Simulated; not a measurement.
Consider the formal exchange of groups at a C–C bond: `CCB(O)O` + `F[SiH](Cl)S[SiH2]Cl` → `C[Si@@H](Cl)S[Si@@H](F)Cl` + `CB(O)O`.

Computed with an electronic-structure code on PBE0-D4/def2-TZVP structures; ΔE is electronic, products minus reactants. CCSD(T)/CBS adds triple-zeta CCSD(T) − MP2 to the extrapolated MP2 energy (def2 sets, frozen cores). This one scheme is used for every species. DFT in def2-TZVPP. One conformer a species, not always the lowest.

Problem. Is it downhill or uphill in electronic energy at CCSD(T)/CBS, and by how much? (Best estimate.)

Solution. The program gave: Downhill: ΔE = -56.8 kJ/mol.

Problem. What do these levels give: r2SCAN-D4, PBE0-D4, PBE, HF/def2-TZVPP, CCSD/def2-TZVPP, MP2/def2-QZVPP? (An estimate is asked.)

Solution. The calculation gave: r2SCAN-D4 -60.2, PBE0-D4 -57.3, PBE -56.0, HF/def2-TZVPP -49.0, CCSD/def2-TZVPP -53.7, MP2/def2-QZVPP -59.9 kJ/mol.

Largest T1 diagnostic among the species: 0.012.

The D4 term adds −3.2 kJ/mol with B3LYP and −1.8 kJ/mol with PBE0; it sums over pairs of atoms, weighted by their polarisabilities, and B3LYP, whose exchange is more repulsive, gets the larger term. In def2-TZVPP, CCSD(T) changes the Hartree–Fock value by −5.9 kJ/mol (the triples alone add −1.3 kJ/mol) and MP2 changes it by −9.9 kJ/mol.

B3LYP here is the variant with VWN-RPA as its local correlation; programs differ in this.

Wall-clock times of runs on species here (9 to 12 atoms): PBE0-D4/def2-TZVPP single point (4 runs), 2.1 to 4.9 s each on 2 to 4 threads, plus one NVIDIA H100 GPU for 2 of the runs; PBE0-D4/def2-TZVP vibrational analysis (2 runs), 3.3 to 4.5 min each on 2 to 4 threads. They ran on AMD EPYC 7R13 or Intel Xeon at 2.5 GHz (where recorded). Some hosts and some GPUs were shared, and the program was a development build.
